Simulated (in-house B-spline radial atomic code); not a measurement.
## Ionising Th⁸⁺ with different functionals

Computed with a radial B-spline atomic code at the basis-set limit: scalar-relativistic (spin-free X2C) Hamiltonian, Fermi nucleus of rms radius 5.7848 fm, spin-polarised at highest spin, spherical fractional occupations for the functionals, and exact exchange of hybrids averaged over the configuration. The ionisation energy is the difference of two self-consistent energies, [Xe] 4f14 5d10 6s2 6p2 → [Xe] 4f14 5d10 6s2 6p1, without Breit or QED terms; ε is the level of the shell that loses the electron (its least bound occupied spin orbital). There is no spin-orbit coupling in this Hamiltonian.

| method | rung | ΔSCF (eV) | -ε(6p) (eV) |
| --- | --- | --- | --- |
| PBE0 | global hybrid | 113.37 | 108.59 |
| B3LYP | global hybrid | 113.48 | 108.25 |
| TPSSh | global hybrid | 113.22 | 107.48 |
| BHandHLYP | global hybrid | 113.30 | 110.11 |
| r2SCAN0 | global hybrid | 113.54 | 108.88 |
| B97-1 | global hybrid | 113.17 | 108.13 |
| HSE06 | range-separated hybrid | 113.31 | 108.07 |
| wB97X | range-separated hybrid | 112.96 | 110.81 |
| CAM-B3LYP | range-separated hybrid | 113.49 | 110.11 |
| LC-wPBE | range-separated hybrid | 113.41 | 111.65 |

(1) Among the functionals, which spreads more, the ΔSCF values or the orbital energies?

(2) How do they compare with the NIST value?

Results:

(1) The orbital energies: ΔSCF values span about 0.58 eV and the orbital energies 4.17 eV; here energy differences depend much less on the functional than eigenvalues do.

(2) NIST lists 118 eV ± 2.2 (tabulated theory, ground level to ground level). Errors run from -5.04 to -4.46 eV. The correlated functionals all miss on the same side by more than they spread, so the cause is common to them (spin-orbit coupling, Breit-QED terms, multiplet and fine-structure energies, or a listed next ion that isn't the cheapest removal here) and closeness doesn't rank the functionals.

Time and hardware: 10 timed runs behind this took 0.78 to 4.1 s of wall time each (median 1.2 s), on one thread (processor not recorded).
